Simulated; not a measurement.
CH₄FNSi (`N=C(F)[SiH3]`), relaxed with RKS PBE0-D4/def2-TZVP in the Gaussian-basis code of the program from a PBE-D4/def2-SVP geometry. The force threshold is 0.005 eV/Å; the program also tests the step.

The species carries charge 0 and has multiplicity 1.

Start:

```xyz
8

N    -1.303   -0.643   -1.267
C    -0.491   -0.750   -0.304
F    -0.356   -1.978    0.270
Si    0.653    0.520    0.567
H    -1.318    0.327   -1.617
H     2.077    0.060    0.452
H     0.472    1.846   -0.116
H     0.266    0.618    2.014
```

```tsv
step	energy (eV)	largest force (eV/Å)	largest move (Å)
1	-13179.4609	1.115	0.000
2	-13179.4927	0.282	0.031
3	-13179.4953	0.120	0.009
4	-13179.4955	0.058	0.006
5	-13179.4957	0.017	0.005
6	-13179.4958	0.009	0.003
7	-13179.4958	0.002	0.002
```

End:

```xyz
8

N    -1.277   -0.624   -1.246
C    -0.481   -0.749   -0.292
F    -0.371   -1.975    0.258
Si    0.649    0.516    0.564
H    -1.286    0.333   -1.588
H     2.056    0.068    0.442
H     0.445    1.812   -0.129
H     0.266    0.617    1.992
```

It took 19 s on 2 threads of an Arm Neoverse V2 on a shared host, with 0.29 GiB of host memory at the peak.
